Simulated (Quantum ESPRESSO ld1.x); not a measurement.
Ra3.375+, 84.625 electrons, occupied as [Xe] 4f14 5d10 6s1.625 6p5 (fractional occupations, a model configuration). All-electron calculation, Dirac Kohn-Sham, BLYP, spin-unpolarised, spherical densities, point nucleus; open shells are shared between the two j in proportion to 2j + 1. Program: ld1.x of Quantum ESPRESSO 7.5.

Normalised radial functions P(r) = r R(r) (large component), r in bohr:

r,5d5/2,6p3/2
0.0008926,0.0000,0.0008
0.0012,0.0000,0.0014
0.001614,0.0000,0.0024
0.002169,0.0001,0.0041
0.002917,0.0002,0.0069
0.003921,0.0005,0.0115
0.005272,0.0013,0.0189
0.007088,0.0028,0.0305
0.00953,0.0063,0.0476
0.01281,0.0136,0.0715
0.01723,0.0286,0.1010
0.02316,0.0574,0.1310
0.03114,0.1091,0.1485
0.04186,0.1915,0.1323
0.05628,0.3014,0.0609
0.07567,0.4052,-0.0632
0.1017,0.4227,-0.1823
0.1368,0.2513,-0.1863
0.1839,-0.1298,-0.0075
0.2473,-0.5285,0.2349
0.3324,-0.5845,0.2607
0.4469,-0.1040,-0.0500
0.6009,0.6453,-0.4008
0.8079,1.1217,-0.3467
1.086,1.0416,0.1612
1.46,0.6241,0.6906
1.963,0.2439,0.8267
2.64,0.0579,0.5697
3.549,0.0073,0.2368
4.772,0.0004,0.0539
6.415,0.0000,0.0056

5d5/2: eigenvalue -95.900 eV, 2 radial nodes at r = 0.168, 0.467 bohr, <r> = 1.01 bohr, 90 % of the charge inside 1.47 bohr. 6p3/2: eigenvalue -41.409 eV, 4 radial nodes at r = 0.0658, 0.186, 0.431, 1.00 bohr, <r> = 2.03 bohr, 90 % of the charge inside 2.90 bohr.

The run behind this took 0.78 s of wall time on one thread (processor not recorded).
